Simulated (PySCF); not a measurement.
Si(F)2(H)(NCO) (CHF₂NOSi), SMILES C(=N[SiH](F)F)=O. Atoms are numbered in the order given.

```xyz
7

Si    -0.9250    -0.3634     0.0000
F     -1.5314     0.3734     1.2947
F     -1.5314     0.3734    -1.2947
N      0.7593    -0.1726     0.0000
C      1.9485     0.0043     0.0000
O      3.1037     0.1656     0.0000
H     -1.3200    -1.7756     0.0000
```

Coordinates come from a B3LYP-D3(BJ)/def2-SVP optimisation. Other conformers were not sampled.

The numbers are results of ωB97X/def2-TZVP in PySCF, not measurements.

ESP charges are fitted to the potential on shells at 1.4 to 2.0 van der Waals radii. Atomic charges (e):

```json
[
 {"atom": "Si1", "IAO": "…", "Löwdin": "0.03", "Mulliken": "0.79", "ESP fit": "0.83", "meta-Löwdin": "1.45"},
 {"atom": "F2", "IAO": "…", "Löwdin": "0.02", "Mulliken": "-0.30", "ESP fit": "-0.26", "meta-Löwdin": "-0.49"},
 {"atom": "F3", "IAO": "…", "Löwdin": "0.02", "Mulliken": "-0.30", "ESP fit": "-0.26", "meta-Löwdin": "-0.49"},
 {"atom": "N4", "IAO": "-0.64", "Löwdin": "0.07", "Mulliken": "-0.39", "ESP fit": "-0.51", "meta-Löwdin": "-0.55"},
 {"atom": "C5", "IAO": "0.60", "Löwdin": "-0.30", "Mulliken": "0.46", "ESP fit": "0.65", "meta-Löwdin": "0.55"},
 {"atom": "O6", "IAO": "…", "Löwdin": "0.20", "Mulliken": "-0.24", "ESP fit": "-0.36", "meta-Löwdin": "-0.34"},
 {"atom": "H7", "IAO": "-0.16", "Löwdin": "-0.04", "Mulliken": "-0.02", "ESP fit": "-0.08", "meta-Löwdin": "-0.12"}
]
```

Some entries are withheld; supply them. (An estimate is asked for; the answer gives what the named calculation found.)


- Si1, IAO: 1.62
- F2, IAO: -0.53
- F3, IAO: -0.53
- O6, IAO: -0.35

Computed Mayer and Wiberg (Löwdin basis) orders of the bonds:
| bond | Mayer | Wiberg |
|---|---|---|
| Si1–F2 | 1.14 | 1.72 |
| Si1–F3 | 1.14 | 1.72 |
| Si1–N4 | 1.09 | 1.33 |
| N4–C5 | 2.01 | 2.44 |
| C5–O6 | 2.11 | 2.86 |
| Si1–H7 | 0.97 | 0.92 |
